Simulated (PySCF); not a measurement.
Atom-mapped SMILES (the numbers label the heavy atoms): `[CH2:1]=[CH:2][c:3]1[cH:4][cH:5][cH:6][cH:7][n:8]1`; H(Xn) means a hydrogen on atom n. Ha(C1) is cis to C3; Hb(C1) is trans to C3.

GIAO shifts from PySCF 2.14.0 with density-fitted response routines on PBE0-D3(BJ)/def2-SVP geometries (one conformer, non-relativistic, equivalent nuclei averaged), against TMS at the same level and in the same medium; PCM means IEF-PCM chloroform.

Measured (solution, not stated per compound (mostly CDCl3 or CCl4); Pretsch, Buehlmann, Badertscher, Structure Determination of Organic Compounds, 4th ed. (2009)): H(C2) 6.84, Hb(C1) 5.45, Ha(C1) 6.22 ppm.

Which unscaled values do B97-2/pcSseg-1, gas; PBE0/pcSseg-1, PCM; WP04/pcSseg-1, PCM; wB97X-D/pcSseg-1, PCM give, and how close are they?

Results:


```
 atoms  measured  B97-2/pcSseg-1, gas  PBE0/pcSseg-1, PCM  WP04/pcSseg-1, PCM  wB97X-D/pcSseg-1, PCM
 H(C2)      6.84                 6.61                6.89                6.52                   6.88
Hb(C1)      5.45                 5.72                5.93                5.60                   5.97
Ha(C1)      6.22                 7.29                7.29                6.87                   7.32
```

Mean absolute error for $^{1}$H: B97-2/pcSseg-1, gas 0.52, PBE0/pcSseg-1, PCM 0.53, WP04/pcSseg-1, PCM 0.37, wB97X-D/pcSseg-1, PCM 0.55 ppm.

Wall-clock times with 15 atoms in the input: B97-2/pcSseg-1 NMR shielding, 17 s; WP04/pcSseg-1 NMR shielding, 63 s; PBE0/pcSseg-1 NMR shielding, 66 s; wB97X-D/pcSseg-1 NMR shielding, 80 s. They ran on one thread (processor not recorded). This isn't a like-for-like benchmark.
